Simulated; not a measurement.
Ho0.5+, configuration [Xe] 4f8.5 5d2 6s2 (fractional occupations, a model configuration).

Calculated with a radial shooting solver on a logarithmic mesh with Libxc functionals: Dirac Kohn-Sham, BLYP, spin-unpolarised, spherical densities, finite nucleus; open shells are shared between the two j in proportion to 2j + 1; Fermi nuclear charge, rms radius 5.2022 fm.

Energy parts (eV):
total: -343604.58
kinetic: 378032.27
electron-nucleus: -847234.21
Hartree: 132984.72
exchange-correlation: -7387.36

Orbitals (lengths in bohr, moments of r in powers of bohr; r(max) is where P^2 peaks; r(90%) holds 90 % of the orbital's charge):
| orbital | occ. | eigenvalue (eV) | r(90%) | <r> | r(max) | <r^2> | small-component weight |
|---|---|---|---|---|---|---|---|
| 1s1/2 | 2 | -55451.82 | 0.0376 | 0.02074 | 0.01311 | 0.0005883 | 6.27e-02 |
| 2s1/2 | 2 | -9290.294 | 0.136 | 0.08754 | 0.07480 | 0.009112 | 1.40e-02 |
| 2p1/2 | 2 | -8844.556 | 0.120 | 0.07290 | 0.05624 | 0.006582 | 1.40e-02 |
| 2p3/2 | 4 | -7987.509 | 0.130 | 0.08007 | 0.06236 | 0.007805 | 1.29e-02 |
| 3s1/2 | 2 | -2095.238 | 0.337 | 0.2295 | 0.2115 | 0.06032 | 4.48e-03 |
| 3p1/2 | 2 | -1899.964 | 0.329 | 0.2192 | 0.1990 | 0.05590 | 4.42e-03 |
| 3p3/2 | 4 | -1721.045 | 0.348 | 0.2327 | 0.2118 | 0.06280 | 4.11e-03 |
| 3d3/2 | 4 | -1385.641 | 0.320 | 0.2054 | 0.1675 | 0.04964 | 3.99e-03 |
| 3d5/2 | 6 | -1346.568 | 0.326 | 0.2096 | 0.1711 | 0.05155 | 3.90e-03 |
| 4s1/2 | 2 | -433.0737 | 0.743 | 0.5171 | 0.4836 | 0.3020 | 1.45e-03 |
| 4p1/2 | 2 | -355.3881 | 0.766 | 0.5263 | 0.4860 | 0.3154 | 1.37e-03 |
| 4p3/2 | 4 | -314.7829 | 0.809 | 0.5567 | 0.5131 | 0.3525 | 1.25e-03 |
| 4d3/2 | 4 | -186.5943 | 0.877 | 0.5842 | 0.5161 | 0.3958 | 1.08e-03 |
| 4d5/2 | 6 | -179.1510 | 0.892 | 0.5948 | 0.5248 | 0.4100 | 1.05e-03 |
| 4f5/2 | 3.64286 | -24.6030 | 1.22 | 0.7325 | 0.5089 | 0.6805 | 6.85e-04 |
| 4f7/2 | 4.85714 | -23.4603 | 1.24 | 0.7419 | 0.5135 | 0.6994 | 6.72e-04 |
| 5s1/2 | 2 | -64.1149 | 1.76 | 1.228 | 1.108 | 1.695 | 3.23e-04 |
| 5p1/2 | 2 | -41.7994 | 1.99 | 1.362 | 1.197 | 2.104 | 2.63e-04 |
| 5p3/2 | 4 | -35.8756 | 2.13 | 1.457 | 1.273 | 2.407 | 2.32e-04 |
| 5d3/2 | 0.8 | -7.7325 | 3.51 | 2.224 | 1.686 | 5.916 | 1.02e-04 |
| 5d5/2 | 1.2 | -7.2603 | 3.63 | 2.292 | 1.729 | 6.294 | 9.61e-05 |
| 6s1/2 | 2 | -7.7919 | 5.01 | 3.424 | 2.952 | 13.26 | 4.28e-05 |

The highest occupied level is 5d5/2 at -7.260 eV. The density falls to 0.001 e/bohr^3 at r = 4.88 bohr. The electron density at the nucleus is 8.058e+05 e/bohr^3. Summed over all electrons, <r^2> = 69.64 bohr^2, which gives a Langevin (diamagnetic) susceptibility term of -55.2 x 10^-6 cm^3/mol.

The calculation behind this took 0.13 s of wall time on one thread (processor not recorded).
